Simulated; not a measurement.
Effect of the nuclear size on neutral curium, [Rn] 5f7 6d1 7s2. Calculated with a radial shooting solver on a logarithmic mesh with Libxc functionals: Dirac Kohn-Sham, PBE, spin-unpolarised, spherical densities, finite nucleus; open shells fill j = l - 1/2 first; Fermi nuclear charge, rms radius 5.8153 fm. The rms radius is varied about that value; shifts are against it.

rms radius (fm),total energy shift (eV),density at nucleus (e/bohr^3),1s1/2 shift (meV),2s1/2 shift (meV),6s1/2 shift (meV),6p1/2 shift (meV),7s1/2 shift (meV),6d3/2 shift (meV),7p1/2 (empty) shift (meV)
4.6813,-194,9.933e+06,-74000,-13000,-41.9,0.789,-2.61,2.71,1.15
5.478,-59.3,9.002e+06,-22600,-3990,-12.8,0.238,-0.799,0.828,0.351
5.8153,0,8.671e+06,0.000,0.000,0.000,0.000,0.000,0.000,0.000
6.2049,70.1,8.325e+06,26800,4710,15.2,-0.277,0.944,-0.979,-0.415
6.9842,215,7.728e+06,82200,14500,46.5,-0.838,2.90,-3.00,-1.27

Slopes of the eigenvalues against <r^2> in GHz/fm^2, as finite differences over the two radii next to the reference (eigenvalue slopes, not the field-shift constants of lines): 1s1/2 1410000, 2s1/2 248000, 6s1/2 797, 6p1/2 -14.7, 7s1/2 49.6, 6d3/2 -51.4, 7p1/2 (empty) -21.8.

Timing: 5 timed runs behind this took 0.18 s of wall time each, on one thread (processor not recorded).
